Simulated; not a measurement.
Species: Bh III. Configuration: [Rn] 5f14 6d3 7s2 (not the ground configuration).

Calculated with a radial shooting solver on a logarithmic mesh with Libxc functionals: scalar-relativistic Kohn-Sham, SCAN, spin-unpolarised, spherical densities, finite nucleus; meta-GGA in the generalised Kohn-Sham scheme; Fermi nuclear charge, rms radius 5.97 fm (estimated from 0.836 A^(1/3) + 0.57 fm).

Energy parts (hartree):
| part | energy |
|---|---|
| total | -41484.9955 |
| kinetic | 52915.7324 |
| electron-nucleus | -108698.4076 |
| Hartree | 14923.3434 |
| exchange-correlation | -625.6637 |

Orbitals (lengths in bohr, moments of r in powers of bohr; <r^-3> diverges for s and p1/2; r(90%) holds 90 % of the orbital's charge):
orbital,occ.,eigenvalue (hartree),r(90%),<r^-3>
1s,2,-6249.257,0.0202,-
2s,2,-1246.346,0.0707,-
2p,6,-965.9122,0.0725,93320
3s,2,-330.7379,0.172,-
3p,6,-255.1708,0.187,24100
3d,10,-204.5477,0.177,2255
4s,2,-92.68595,0.355,-
4p,6,-68.13712,0.397,6848
4d,10,-48.76014,0.419,601.3
4f,14,-30.13078,0.415,140.2
5s,2,-23.32657,0.699,-
5p,6,-15.31973,0.805,1862
5d,10,-8.42198,0.935,142.4
5f,14,-2.10461,1.27,21.69
6s,2,-4.31813,1.50,-
6p,6,-2.36627,1.91,311.8
6d,3,-0.85806,2.87,13.14
7s,2,-0.88877,3.58,-

The highest occupied level is 6d at -23.349 eV. The density falls to 0.001 e/bohr^3 at r = 4.09 bohr. The electron density at the nucleus is 2.566e+07 e/bohr^3 (large components only).

Time and hardware: the calculation behind this took 0.15 s on one thread (processor not recorded).
